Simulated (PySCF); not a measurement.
## From a computed spectrum to the compound

A species of 3 atoms with charge 3 has these harmonic modes (PBE0, small Gaussian bases with core potentials, PySCF 2.14.0):

```tsv
cm⁻¹	km/mol	symmetry
254	14.9	σ+
258	0.0	π
258	0.0	π
2411	1.2	σ+
```

Problem. Which species is it, and in which structure?

Solution. [Pm(CO)]3+ (singlet in the valence; each metal's 4f electrons, 4 of them, lie in its core potential, out of spins and levels):
```xyz
3

Pm    0.0000    0.0000   -0.5312
C     0.0000    0.0000    2.1150
O     0.0000    0.0000    3.2263
```
Ideal gas at 298.15 K and 1 bar: S = 283.0 J/(mol K), Cp = 51.1 J/(mol K), H − H(0 K) = 12.4 kJ/mol (rigid rotor, harmonic modes, spin degeneracy alone, that of the 4f electrons in the core included). An lcecp potential fixes the number of 4f electrons, so in runs with it no electron can move into or out of that shell.
 Other answers can fit too; this one was computed.
